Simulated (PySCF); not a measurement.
PySCF input for CH₈GeOSi, SMILES C[SiH2][O][GeH3], PBE/def2-TZVP. Geometry: TPSSh-D3(BJ)/def2-SVP. The structure was generated by enumeration, and PubChem lists no compound with its InChIKey, so it may never have been made. Other conformers were not sampled.

```python
import numpy as np
from pyscf import gto, scf, dft, lo
from pyscf.data import radii
from pyscf.prop.polarizability import rks as pol

mol = gto.M(
    atom='''
    Si   -0.55081572    1.59309021   -0.00000000
    C     0.60767407    3.06365322   -0.00000000
    O     0.36921450    0.20252765   -0.00000000
    Ge    0.04718037   -1.55059884    0.00000000
    H    -1.43260138    1.62567426    1.20543116
    H    -1.43260138    1.62567426   -1.20543114
    H     1.25434487    3.05238204    0.89209547
    H     0.03757094    4.00780070    0.00000001
    H     1.25434487    3.05238204   -0.89209547
    H     1.42556800   -2.22435483   -0.00000000
    H    -0.75236895   -1.91289954    1.26578818
    H    -0.75236895   -1.91289954   -1.26578819
    ''',
    basis='def2-TZVP',
    charge=0,
    spin=0,
    symmetry=True,
    max_memory=1600,
    verbose=4,
)
mf = dft.RKS(mol, xc='pbe').density_fit(auxbasis='def2-universal-jkfit')
mf.grids.level = 3
mf.conv_tol = 1e-10
mf.max_cycle = 100
mf.kernel()
mf.analyze()

# [left out here: the lines that compute and print the populations, bond orders and multipoles]
```

Program output:

```
PySCF version 2.14.0

[INPUT] verbose = 4
[INPUT] num. atoms = 12
[INPUT] num. electrons = 68
[INPUT] charge = 0
[INPUT] spin (= nelec alpha-beta = 2S) = 0
[INPUT] symmetry True subgroup None
[INPUT] Mole.unit = angstrom
[INPUT] Symbol           X                Y                Z      unit          X                Y                Z       unit  Magmom
[INPUT]  1 Si    -0.550815720000   1.593090210000   0.000000000000 AA   -1.040890855905   3.010504188626   0.000000000000 Bohr   0.0
[INPUT]  2 C      0.607674070000   3.063653220000   0.000000000000 AA    1.148337565300   5.789465526442   0.000000000000 Bohr   0.0
[INPUT]  3 O      0.369214500000   0.202527650000   0.000000000000 AA    0.697714286218   0.382721791152   0.000000000000 Bohr   0.0
[INPUT]  4 Ge     0.047180370000  -1.550598840000   0.000000000000 AA    0.089157977756  -2.930207136668   0.000000000000 Bohr   0.0
[INPUT]  5 H     -1.432601380000   1.625674260000   1.205431160000 AA   -2.707224253874   3.072079119155   2.277934754417 Bohr   0.0
[INPUT]  6 H     -1.432601380000   1.625674260000  -1.205431140000 AA   -2.707224253874   3.072079119155  -2.277934716622 Bohr   0.0
[INPUT]  7 H      1.254344870000   3.052382040000   0.892095470000 AA    2.370368270053   5.768166083141   1.685816115265 Bohr   0.0
[INPUT]  8 H      0.037570940000   4.007800700000   0.000000010000 AA    0.070998786842   7.573645684840   0.000000018897 Bohr   0.0
[INPUT]  9 H      1.254344870000   3.052382040000  -0.892095470000 AA    2.370368270053   5.768166083141  -1.685816115265 Bohr   0.0
[INPUT] 10 H      1.425568000000  -2.224354830000   0.000000000000 AA    2.693933091944  -4.203421432553   0.000000000000 Bohr   0.0
[INPUT] 11 H     -0.752368950000  -1.912899540000   1.265788180000 AA   -1.421771260127  -3.614856234406   2.391992991912 Bohr   0.0
[INPUT] 12 H     -0.752368950000  -1.912899540000  -1.265788190000 AA   -1.421771260127  -3.614856234406  -2.391993010809 Bohr   0.0

nuclear repulsion = 345.672857679532
[...]
MO #154 (A" #54), energy= 2.75550492000134 occ= 0
MO #155 (A' #101), energy= 2.78629344886033 occ= 0
MO #156 (A" #55), energy= 2.80997523917507 occ= 0
MO #157 (A' #102), energy= 2.83150380782704 occ= 0
MO #158 (A" #56), energy= 2.86522424264739 occ= 0
MO #159 (A' #103), energy= 2.89339987828099 occ= 0
MO #160 (A' #104), energy= 3.04235050131786 occ= 0
MO #161 (A" #57), energy= 3.04649246676597 occ= 0
MO #162 (A' #105), energy= 3.18181526424242 occ= 0
MO #163 (A" #58), energy= 3.24088449624583 occ= 0
MO #164 (A" #59), energy= 3.24480814988028 occ= 0
MO #165 (A' #106), energy= 3.24795790933278 occ= 0
MO #166 (A' #107), energy= 3.32914479618255 occ= 0
MO #167 (A' #108), energy= 3.35396107994297 occ= 0
MO #168 (A' #109), energy= 3.47409012569096 occ= 0
MO #169 (A" #60), energy= 3.48448454763601 occ= 0
MO #170 (A' #110), energy= 3.5139328131127 occ= 0
MO #171 (A" #61), energy= 4.1271346293247 occ= 0
MO #172 (A' #111), energy= 4.13266780949186 occ= 0
MO #173 (A" #62), energy= 4.20561295051417 occ= 0
MO #174 (A' #112), energy= 4.21686874879866 occ= 0
MO #175 (A' #113), energy= 4.271861341322 occ= 0
MO #176 (A' #114), energy= 4.59207499589831 occ= 0
MO #177 (A" #63), energy= 5.03926878999585 occ= 0
MO #178 (A' #115), energy= 5.04596864571239 occ= 0
MO #179 (A" #64), energy= 5.09684241132018 occ= 0
MO #180 (A' #116), energy= 5.09687553003235 occ= 0
MO #181 (A' #117), energy= 5.17781222165456 occ= 0
MO #182 (A" #65), energy= 5.21981323108373 occ= 0
MO #183 (A' #118), energy= 5.26942510770577 occ= 0
MO #184 (A' #119), energy= 5.74293983227074 occ= 0
MO #185 (A" #66), energy= 6.05515072499937 occ= 0
MO #186 (A' #120), energy= 6.26846505953755 occ= 0
MO #187 (A" #67), energy= 6.2926312597295 occ= 0
MO #188 (A' #121), energy= 6.33334563711846 occ= 0
MO #189 (A' #122), energy= 6.47033325401903 occ= 0
MO #190 (A" #68), energy= 6.53730630070692 occ= 0
MO #191 (A' #123), energy= 6.8075806510781 occ= 0
MO #192 (A' #124), energy= 6.9521228999182 occ= 0
MO #193 (A' #125), energy= 11.2809365805756 occ= 0
MO #194 (A' #126), energy= 21.8948177233952 occ= 0
MO #195 (A' #127), energy= 43.2871487211589 occ= 0
 ** Mulliken pop on meta-lowdin orthogonal AOs  **
 ** Mulliken pop  **
pop of  0 Si 1s           1.99998
pop of  0 Si 2s           1.99957
pop of  0 Si 3s           1.01140
pop of  0 Si 4s           0.00394
pop of  0 Si 5s           0.00035
pop of  0 Si 2px          1.99979
pop of  0 Si 2py          1.99979
pop of  0 Si 2pz          1.99979
pop of  0 Si 3px          0.69221
pop of  0 Si 3py          0.53335
pop of  0 Si 3pz          0.84730
pop of  0 Si 4px          0.00911
pop of  0 Si 4py          0.00567
pop of  0 Si 4pz          0.00860
pop of  0 Si 5px          0.00123
pop of  0 Si 5py          0.00199
pop of  0 Si 5pz          0.00062
pop of  0 Si 6px          0.00014
pop of  0 Si 6py          0.00020
pop of  0 Si 6pz          0.00008
pop of  0 Si 3dxy         0.00844
pop of  0 Si 3dyz         0.00978
pop of  0 Si 3dz^2        0.00463
pop of  0 Si 3dxz         0.01219
pop of  0 Si 3dx2-y2      0.00910
pop of  0 Si 4dxy         0.00222
pop of  0 Si 4dyz         0.00062
pop of  0 Si 4dz^2        0.00145
pop of  0 Si 4dxz         0.00308
pop of  0 Si 4dx2-y2      0.00222
pop of  0 Si 4f-3         0.00042
pop of  0 Si 4f-2         0.00010
pop of  0 Si 4f-1         0.00028
pop of  0 Si 4f+0         0.00017
pop of  0 Si 4f+1         0.00102
pop of  0 Si 4f+2         0.00024
pop of  0 Si 4f+3         0.00062
pop of  1 C 1s            1.99985
pop of  1 C 2s            1.08720
pop of  1 C 3s            0.00167
pop of  1 C 4s            0.00310
pop of  1 C 5s            0.00025
pop of  1 C 2px           1.17145
pop of  1 C 2py           1.18793
pop of  1 C 2pz           1.14148
pop of  1 C 3px           0.00194
pop of  1 C 3py           0.00141
pop of  1 C 3pz           0.00149
pop of  1 C 4px           0.00027
pop of  1 C 4py           0.00044
pop of  1 C 4pz           0.00028
pop of  1 C 3dxy          0.00142
pop of  1 C 3dyz          0.00021
pop of  1 C 3dz^2         0.00093
pop of  1 C 3dxz          0.00079
pop of  1 C 3dx2-y2       0.00021
pop of  1 C 4dxy          0.00016
pop of  1 C 4dyz          0.00019
pop of  1 C 4dz^2         0.00006
pop of  1 C 4dxz          0.00046
pop of  1 C 4dx2-y2       0.00044
pop of  1 C 4f-3          0.00007
pop of  1 C 4f-2          0.00003
pop of  1 C 4f-1          0.00004
pop of  1 C 4f+0          0.00001
pop of  1 C 4f+1          0.00134
pop of  1 C 4f+2          0.00007
pop of  1 C 4f+3          0.00078
pop of  2 O 1s            1.99993
pop of  2 O 2s            1.65478
pop of  2 O 3s            0.00149
pop of  2 O 4s            0.00073
pop of  2 O 5s            0.00008
pop of  2 O 2px           1.76934
pop of  2 O 2py           1.48564
pop of  2 O 2pz           1.83956
pop of  2 O 3px           0.00498
pop of  2 O 3py           0.00116
pop of  2 O 3pz           0.00635
pop of  2 O 4px           0.00063
pop of  2 O 4py           0.00108
pop of  2 O 4pz           0.00029
pop of  2 O 3dxy          0.00231
pop of  2 O 3dyz          0.00007
pop of  2 O 3dz^2         0.00150
pop of  2 O 3dxz          0.00119
pop of  2 O 3dx2-y2       0.00167
pop of  2 O 4dxy          0.00031
pop of  2 O 4dyz          0.00005
pop of  2 O 4dz^2         0.00025
pop of  2 O 4dxz          0.00015
pop of  2 O 4dx2-y2       0.00020
pop of  2 O 4f-3          0.00023
pop of  2 O 4f-2          0.00003
pop of  2 O 4f-1          0.00021
pop of  2 O 4f+0          0.00015
pop of  2 O 4f+1          0.00007
pop of  2 O 4f+2          0.00010
pop of  2 O 4f+3          0.00028
pop of  3 Ge 1s           1.99998
pop of  3 Ge 2s           1.99965
pop of  3 Ge 3s           1.99890
pop of  3 Ge 4s           1.14263
pop of  3 Ge 5s           0.00462
pop of  3 Ge 6s           0.00112
pop of  3 Ge 2px          1.99995
pop of  3 Ge 2py          1.99995
pop of  3 Ge 2pz          1.99995
pop of  3 Ge 3px          1.99982
pop of  3 Ge 3py          1.99977
pop of  3 Ge 3pz          1.99982
pop of  3 Ge 4px          0.86296
pop of  3 Ge 4py          0.49760
pop of  3 Ge 4pz          0.87205
pop of  3 Ge 5px          0.01027
pop of  3 Ge 5py          0.00805
pop of  3 Ge 5pz          0.00980
pop of  3 Ge 6px          0.00017
pop of  3 Ge 6py          0.00019
pop of  3 Ge 6pz          0.00016
pop of  3 Ge 3dxy         1.99899
pop of  3 Ge 3dyz         1.99918
pop of  3 Ge 3dz^2        1.99871
pop of  3 Ge 3dxz         1.99871
pop of  3 Ge 3dx2-y2      1.99870
pop of  3 Ge 4dxy         0.00561
pop of  3 Ge 4dyz         0.00531
pop of  3 Ge 4dz^2        0.00230
pop of  3 Ge 4dxz         0.00302
pop of  3 Ge 4dx2-y2      0.00288
pop of  3 Ge 5dxy         0.00236
pop of  3 Ge 5dyz         0.00240
pop of  3 Ge 5dz^2        0.00046
pop of  3 Ge 5dxz         0.00075
pop of  3 Ge 5dx2-y2      0.00064
pop of  3 Ge 6dxy         0.00061
pop of  3 Ge 6dyz         0.00030
pop of  3 Ge 6dz^2        0.00030
pop of  3 Ge 6dxz         0.00022
pop of  3 Ge 6dx2-y2      0.00025
pop of  3 Ge 4f-3         0.00064
pop of  3 Ge 4f-2         0.00010
pop of  3 Ge 4f-1         0.00041
pop of  3 Ge 4f+0         0.00014
pop of  3 Ge 4f+1         0.00095
pop of  3 Ge 4f+2         0.00017
pop of  3 Ge 4f+3         0.00037
pop of  4 H 1s            1.11669
pop of  4 H 2s            0.00312
pop of  4 H 3s            0.00123
pop of  4 H 2px           0.00120
pop of  4 H 2py           0.00021
pop of  4 H 2pz           0.00260
pop of  5 H 1s            1.11669
pop of  5 H 2s            0.00312
pop of  5 H 3s            0.00123
pop of  5 H 2px           0.00120
pop of  5 H 2py           0.00021
pop of  5 H 2pz           0.00260
pop of  6 H 1s            0.85811
pop of  6 H 2s            0.00392
pop of  6 H 3s            0.00236
pop of  6 H 2px           0.00023
pop of  6 H 2py           0.00009
pop of  6 H 2pz           0.00033
pop of  7 H 1s            0.85798
pop of  7 H 2s            0.00346
pop of  7 H 3s            0.00228
pop of  7 H 2px           0.00021
pop of  7 H 2py           0.00047
pop of  7 H 2pz           0.00003
pop of  8 H 1s            0.85811
pop of  8 H 2s            0.00392
pop of  8 H 3s            0.00236
pop of  8 H 2px           0.00023
pop of  8 H 2py           0.00009
pop of  8 H 2pz           0.00033
pop of  9 H 1s            1.04149
pop of  9 H 2s            0.00387
pop of  9 H 3s            0.00051
pop of  9 H 2px           0.00202
pop of  9 H 2py           0.00042
pop of  9 H 2pz           0.00005
pop of  10 H 1s           1.05407
pop of  10 H 2s           0.00398
pop of  10 H 3s           0.00079
pop of  10 H 2px          0.00067
pop of  10 H 2py          0.00018
pop of  10 H 2pz          0.00169
pop of  11 H 1s           1.05407
pop of  11 H 2s           0.00398
pop of  11 H 3s           0.00079
pop of  11 H 2px          0.00067
pop of  11 H 2py          0.00018
pop of  11 H 2pz          0.00169
 [note: PySCF takes these on meta-Lowdin orbitals]
 ** Mulliken atomic charges  **
charge of    0Si =      0.82831
charge of    1C =     -0.60595
charge of    2O =     -0.77481
charge of    3Ge =      0.56814
charge of    4H =     -0.12504
charge of    5H =     -0.12504
charge of    6H =      0.13495
charge of    7H =      0.13558
charge of    8H =      0.13495
charge of    9H =     -0.04835
charge of   10H =     -0.06138
charge of   11H =     -0.06138
Dipole moment(X, Y, Z, Debye):  0.10798, -0.32630,  0.00000
Mulliken charges [ 0.3526 -0.4608 -0.4115  0.2526 -0.0577 -0.0577  0.1342  0.1283  0.1342
 -0.0007 -0.0068 -0.0068] spin [0. 0. 0. 0. 0. 0. 0. 0. 0. 0. 0. 0.]
lowdin charges [ 0.1134 -0.4678 -0.1047  0.3266 -0.0431 -0.0431  0.1325  0.133   0.1325
 -0.058  -0.0607 -0.0607] spin [0. 0. 0. 0. 0. 0. 0. 0. 0. 0. 0. 0.]
meta_lowdin charges [ 0.8283 -0.6059 -0.7748  0.5681 -0.125  -0.125   0.135   0.1356  0.135
 -0.0484 -0.0614 -0.0614] spin [0. 0. 0. 0. 0. 0. 0. 0. 0. 0. 0. 0.]
IAO charges [ 0.973  -0.7419 -0.8165  0.6692 -0.1569 -0.1569  0.1635  0.1632  0.1635
 -0.0774 -0.0914 -0.0914] spin [0. 0. 0. 0. 0. 0. 0. 0. 0. 0. 0. 0.]
bond order Si1-C2: Mayer 1.025, Wiberg (Lowdin) 1.258
bond order Si1-O3: Mayer 1.169, Wiberg (Lowdin) 1.623
bond order Si1-Ge4: Mayer 0.054, Wiberg (Lowdin) 0.184
bond order O3-Ge4: Mayer 0.998, Wiberg (Lowdin) 1.410
bond order Si1-H5: Mayer 0.925, Wiberg (Lowdin) 0.926
bond order Si1-H6: Mayer 0.925, Wiberg (Lowdin) 0.926
bond order C2-H7: Mayer 0.944, Wiberg (Lowdin) 0.900
bond order C2-H8: Mayer 0.940, Wiberg (Lowdin) 0.898
bond order C2-H9: Mayer 0.944, Wiberg (Lowdin) 0.900
bond order Ge4-H10: Mayer 0.922, Wiberg (Lowdin) 0.973
bond order Ge4-H11: Mayer 0.914, Wiberg (Lowdin) 0.969
bond order Ge4-H12: Mayer 0.914, Wiberg (Lowdin) 0.969
dipole / D [ 0.108  -0.3263  0.    ] traceless quadrupole (Buckingham) / D A [[-2.9515  0.865  -0.    ]
 [ 0.865   5.0815  0.    ]
 [-0.      0.     -2.13  ]]
ESP charges [ 0.6834 -0.7437 -0.3653  0.2392 -0.1535 -0.1535  0.1923  0.1884  0.1923
 -0.0126 -0.0335 -0.0335]
Isotropic polarizability 74.3510970517
Polarizability anisotropy 19.0784052834
```

The calculation finished and met its thresholds.

Cost: around 80 core-seconds (rough).
